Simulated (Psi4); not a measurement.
The Psi4 input:
```
memory 2 GB

molecule mol {
-1 1
F    -0.000000   -0.000000   -1.140698
H     0.000000    0.000000    0.000000
F     0.000000    0.000000    1.140698
}

set {
  basis 6-311g**
  reference rks
}

energy('m11')
print_variables()
```

Q: What does this run give for the nuclear repulsion energy, total energy?

A: 
| Property | Result |
|---|---|
| nuclear repulsion energy | 27.1385 Eh |
| total energy | -200.359940 Ha |

The 6-311G** basis has no diffuse functions, which anions such as bifluoride need for a well-converged total energy.
